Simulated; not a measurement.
Reactions of `O[SiH](F)[SiH3]`.

Gas-phase electronic energies from the program, PBE0-D4/def2-TZVP geometries. CBS: MP2 limit from def2 TZ/QZ plus the TZ coupled-cluster correction, frozen cores. This one scheme is used for every species. DFT in def2-TZVPP. def2 core potentials past Kr. For Cd, Ge, Te outer-core shells are correlated without core-valence functions, which leaves a few kJ/mol of doubt a bond. Scalar relativity is left out up to krypton. One conformer a species, not always the lowest.

```csv
reaction,MP2/CBS(def2) (eV),ωB97M-V (eV),PBE0-D4 (eV),HF/CBS(def2) (eV),CCSD(T)/CBS(def2) (eV)
`O[SiH](F)[SiH3]` + `CN[SiH2]Cl` → `CN([SiH2]Cl)[SiH](O)F` + SiH₄,-0.99,-0.95,-0.78,-0.92,-0.92
`O[SiH](F)[SiH3]` + H₂Te → `[SiH3][TeH]` + `O[SiH2]F`,-0.88,-0.71,-0.65,-0.79,-0.74
`O[SiH](F)[SiH3]` + `[NH2][GeH2][OH]` → `[OH][GeH2][NH][SiH](O)F` + SiH₄,-1.28,-1.25,-1.08,-1.25,-1.21
`O[SiH](F)[SiH3]` + `[OH][Cd][O][SiH3]` → `O[SiH](F)[SiH2][SiH3]` + `[OH][Cd][OH]`,1.08,1.06,0.84,1.43,1.01
`O[SiH](F)[SiH3]` + `[OH][GeH2][OH]` → `[OH][GeH2][O][SiH3]` + `O[SiH2]F`,-1.29,-1.21,-1.00,-1.50,-1.20
```

Largest T1 diagnostic: 0.017, for `[OH][Cd][OH]`.

Wall-clock times of runs on species here: PBE0-D4/def2-TZVP vibrational analysis (11 runs), 1.5 s to 5 min each. They ran on 2 to 4 threads of various AMD EPYC, Arm Neoverse and Intel Xeon processors (where recorded). Some shared hosts; development build.
